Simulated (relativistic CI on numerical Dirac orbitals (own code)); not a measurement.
One change at a time: Fl CIII

Base calculation: Dirac-Coulomb-Breit CI, separate exchange-only KLI orbitals for each configuration, model QED, unscaled Slater integrals.

Configurations in the expansion (outside the closed core [Ne]): 3s2, 3s 3p, 3p2, 3s 3d, 3d2, 3p 3d, 3p 4s, 3s 4s, 3d 4s, 3s 4p, 3s 4d, 3s 4f, 3s 5s, 3s 5p, 4s2, 3s 5d, 3s 5f, 3s 5g, 3s 6s, 3s 6p, 3s 6d. Levels of other configurations are missing.

The lowest level and the first level of each name with at least 55 % of one term (blank where a level has no safe partner in the second run):

```tsv
Level	Base (eV)	Shift (eV)
3s2 1S_0	0.00	0.00
3s 3p 3P°_0	269.02	-84.00
3s 3p 3P°_1	299.06	-114.04
3p2 3P_0	642.80	-218.10
3s 3p 3P°_2	3657.33	-3472.31
3s 3p 1P°_1	3721.30	-3461.06
3p2 3P_1	3999.54	-3574.84
3s 3d 3D_1	4025.11	-3511.95
3p 3d 3F°_2	4309.29	-3597.52
3s 3d 3D_3	4624.15	-4110.99
3s 3d 1D_2	4654.37	-4089.15
3p2 3P_2	7399.30	-6974.59
3p2 1S_0	7434.85	-6945.22
3p 3d 3P°_0	7746.84	-7001.69
```

At this charge energies of transitions that change n are usually good to better than 1 %, and those within a shell (Δn = 0) to a few per cent.

**Question.** One thing was changed in a second run, which moved the levels as shown. Which?
A. non-relativistic limit
B. QED terms removed
C. one mean potential for all configurations
D. Breit term removed
E. configuration mixing switched off

**Answer.** A. Non-relativistic limit. Without relativity the fine structure collapses and s electrons lose their extra binding.

LS names give the leading component of a level, which can be under half, so a name can repeat, a term be missing and a line seem to break the LS rules.

Of two timed runs behind this, the shorter took 0.3 s of wall time and the longer 1.1 s, on one thread (processor not recorded).
